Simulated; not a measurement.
Geometry (Å), basis aug-cc-pVDZ:
```xyz
17

C     -2.69711    -0.62612    -0.37258
C     -1.49181     0.04626     0.27805
C     -0.20455    -0.15682    -0.51216
C      1.04060     0.43026     0.17352
C      2.29425     0.41123    -0.70712
O      1.26305    -0.09505     1.41588
H     -2.54706    -1.70531    -0.45394
H     -3.60584    -0.46026     0.20855
H     -2.87124    -0.24044    -1.38022
H     -1.34904    -0.34055     1.28921
H     -1.68330     1.11970     0.38283
H     -0.29724     0.29201    -1.50589
H     -0.02568    -1.22578    -0.66834
H      0.81298     1.49349     0.41594
H      3.13738     0.84938    -0.17420
H      2.12911     0.96735    -1.63115
H      2.54729    -0.61804    -0.96812
```

Output of a run of the program:

```
WARN dft: RAYON_NUM_THREADS=12 ignored (pool sized by the plan → 12); use --threads N
Functional definition: HF
integrals: 2.72 GiB planned
2332 factors; integrals over basis functions are off by at most 8.4e-4 eV
1.15 GiB of device memory are held for the factors and their scratch space
mean field: 1.56 GiB planned
mean field evaluation 1: about -7355.7530 eV, gradient 3.3e1 eV
mean field evaluation 2: about -7355.7536 eV, gradient 3.3e1 eV
mean field evaluation 4: about -7362.9377 eV, gradient 5.0e0 eV
mean field evaluation 8: about -7363.4654 eV, gradient 1.5e-1 eV
mean field evaluation 16: about -7355.7452 eV, gradient 3.3e1 eV
mean field evaluation 32: about -7363.4662 eV, gradient 1.2e-2 eV
mean field evaluation 64: about -7363.4646 eV, gradient 4.6e-1 eV
mean field -7363.46639401 eV, -270.6023988431 hartree, gradient 2.7e-6 eV, S^2 0.760213; 6 other end points of the search recorded, 0 dependent functions left out
determinant -7363.46639401 eV, -270.6023988431 hartree, with singles and doubles -7390.21911430 eV, -271.5855431800 hartree
determinant -7363.31230412 eV, -270.5967361442 hartree, with singles and doubles -7390.03735882 eV, -271.5788637894 hartree
determinant -7363.46639401 eV, -270.6023988431 hartree, with singles and doubles -7390.17938839 eV, -271.5840832797 hartree
determinant -7363.31230412 eV, -270.5967361442 hartree, with singles and doubles -7389.99871145 eV, -271.5774435248 hartree
6 core orbitals not correlated
reference -7363.46639401 eV, -270.6023988431 hartree; 19, 18 occupied and 212, 213 virtual orbitals, 2332 factors
densities: 26.07 GiB planned
second order -24.46474528 eV of doubles, -0.00000000 eV of singles
coupled cluster: 18.01 GiB planned
cycle   1  -26.71299648 eV  change   -2.1e-6 eV  update   4.2e-6
cycle   2  -26.71299830 eV  change   -1.8e-6 eV  update   3.2e-6
cycle   3  -26.71300175 eV  change   -3.4e-6 eV  update   2.5e-6
cycle   4  -26.71300206 eV  change   -3.1e-7 eV  update   9.2e-7
cycle   5  -26.71300195 eV  change    1.1e-7 eV  update   6.7e-7
cycle   6  -26.71300183 eV  change    1.2e-7 eV  update   5.6e-7
cycle   7  -26.71300175 eV  change    7.4e-8 eV  update   5.2e-7
coupled cluster: 25.69 GiB planned
cycle   1  -26.71301056 eV  update   5.9e-7
cycle   2  -26.71301264 eV  change   -2.1e-6 eV  update   4.9e-7
cycle   3  -26.71301318 eV  change   -5.4e-7 eV  update   4.7e-7
cycle   4  -26.71301335 eV  change   -1.7e-7 eV  update   4.6e-7
cycle   5  -26.71301323 eV  change    1.2e-7 eV  update   4.3e-7
cycle   6  -26.71301320 eV  change    2.6e-8 eV  update   3.7e-7
cycle   7  -26.71301334 eV  change   -1.4e-7 eV  update   2.8e-7
cycle   8  -26.71301318 eV  change    1.6e-7 eV  update   1.6e-7
cycle   9  -26.71301305 eV  change    1.3e-7 eV  update   7.7e-8
perturbative correction -0.87130300 eV, -0.0320197946 hartree
the calculation of the forces begins
densities: 43.53 GiB planned
0.92 GiB of device memory are held for the factors and their scratch space
Total energy: -7391.05071006 eV, -271.6161037607 hartree
Atom 0 at    -2.697114    -0.626120    -0.372583 Å, force     0.070463     0.020564     0.003750 eV/Å
Atom 1 at    -1.491806     0.046258     0.278050 Å, force     0.025935     0.001260    -0.010331 eV/Å
Atom 2 at    -0.204555    -0.156818    -0.512158 Å, force     0.090481     0.019622     0.096603 eV/Å
Atom 3 at     1.040598     0.430263     0.173518 Å, force    -0.167252     0.272713    -0.567005 eV/Å
Atom 4 at     2.294249     0.411226    -0.707119 Å, force    -0.122817    -0.051177     0.088951 eV/Å
Atom 5 at     1.263049    -0.095048     1.415883 Å, force     0.152589    -0.390202     0.816180 eV/Å
Atom 6 at    -2.547062    -1.705314    -0.453936 Å, force     0.080248    -0.477500    -0.025301 eV/Å
Atom 7 at    -3.605844    -0.460257     0.208554 Å, force    -0.395757     0.078832     0.263752 eV/Å
Atom 8 at    -2.871241    -0.240437    -1.380216 Å, force    -0.067116     0.183993    -0.443518 eV/Å
Atom 9 at    -1.349038    -0.340552     1.289209 Å, force     0.057661    -0.187706     0.445492 eV/Å
Atom 10 at    -1.683297     1.119697     0.382826 Å, force    -0.075070     0.466551     0.029426 eV/Å
Atom 11 at    -0.297238     0.292008    -1.505888 Å, force    -0.037900     0.212932    -0.445764 eV/Å
Atom 12 at    -0.025679    -1.225784    -0.668341 Å, force     0.075371    -0.490905    -0.067868 eV/Å
Atom 13 at     0.812976     1.493489     0.415941 Å, force    -0.070859     0.352928     0.095344 eV/Å
Atom 14 at     3.137384     0.849375    -0.174197 Å, force     0.365306     0.204482     0.249853 eV/Å
Atom 15 at     2.129114     0.967349    -1.631152 Å, force    -0.094195     0.254764    -0.411830 eV/Å
Atom 16 at     2.547294    -0.618039    -0.968116 Å, force     0.112911    -0.471151    -0.117735 eV/Å
Dipole moment:    -0.087508     0.163535    -0.351848 e Å
```

**Question.** Write an input that produces this run.

**Answer.** This is not unique; one that fits is 
Input:
```yaml
crystal:
  periodic: [false, false, false]
  atoms:
    - {symbol: C, position_ang: [-2.69711375, -0.62612017, -0.37258293]}
    - {symbol: C, position_ang: [-1.49180628, 0.04625767, 0.27804976]}
    - {symbol: C, position_ang: [-0.20455478, -0.15681830, -0.51215750]}
    - {symbol: C, position_ang: [1.04059849, 0.43026325, 0.17351789]}
    - {symbol: C, position_ang: [2.29424883, 0.41122585, -0.70711859]}
    - {symbol: O, position_ang: [1.26304928, -0.09504818, 1.41588317]}
    - {symbol: H, position_ang: [-2.54706151, -1.70531446, -0.45393630]}
    - {symbol: H, position_ang: [-3.60584372, -0.46025681, 0.20855354]}
    - {symbol: H, position_ang: [-2.87124053, -0.24043700, -1.38021641]}
    - {symbol: H, position_ang: [-1.34903774, -0.34055152, 1.28920875]}
    - {symbol: H, position_ang: [-1.68329691, 1.11969702, 0.38282622]}
    - {symbol: H, position_ang: [-0.29723841, 0.29200769, -1.50588836]}
    - {symbol: H, position_ang: [-0.02567887, -1.22578383, -0.66834118]}
    - {symbol: H, position_ang: [0.81297637, 1.49348935, 0.41594086]}
    - {symbol: H, position_ang: [3.13738382, 0.84937537, -0.17419705]}
    - {symbol: H, position_ang: [2.12911395, 0.96734942, -1.63115173]}
    - {symbol: H, position_ang: [2.54729416, -0.61803949, -0.96811555]}
basis:
  gaussian:
    orbitals: aug-cc-pVDZ
magnetization: {spin_polarized: true, initial_magnetization: 1}
correlation: {method: ccsd_t, electrons: outside_noble_gas}
output: {forces: true}
```
